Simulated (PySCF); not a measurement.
Radial density of Rn⁷⁰⁺ (radon, charge +70)

BP86, [Ne] 3s2 3p4, high-spin 3P determinant. Computed with PySCF 2.14 in an uncontracted even-tempered set (16 s from 21 bohr⁻², ratio 2.5; 10 p from 28 bohr⁻², ratio 2.5; 4 d from 110 bohr⁻², ratio 2.7; 4 f from 170 bohr⁻², ratio 2.7), with no relativity, point nucleus.

| r (bohr) | 4πr²ρ (e/bohr) | 4πr²(ρα − ρβ) |
| --- | --- | --- |
| 0.000290 | 0.4598 | 0.0000 |
| 0.000487 | 1.257 | 0.0000 |
| 0.000820 | 3.359 | 0.0000 |
| 0.00138 | 8.633 | 0.0002 |
| 0.00232 | 20.78 | 0.0021 |
| 0.00390 | 44.81 | 0.0165 |
| 0.00656 | 80.55 | 0.1070 |
| 0.0110 | 108.5 | 0.5811 |
| 0.0186 | 103.0 | 2.3477 |
| 0.0312 | 107.6 | 5.5116 |
| 0.0525 | 135.8 | 3.4915 |
| 0.0883 | 64.44 | 1.5862 |
| 0.149 | 50.88 | 15.7836 |
| 0.250 | 12.32 | 3.7830 |
| 0.420 | 0.1185 | 0.0295 |

A non-relativistic calculation at this Z misses sizeable relativistic shifts. Spin-orbit coupling is strong in this species (close to jj coupling), so the high-spin LS determinant is a model state, not a physical level.
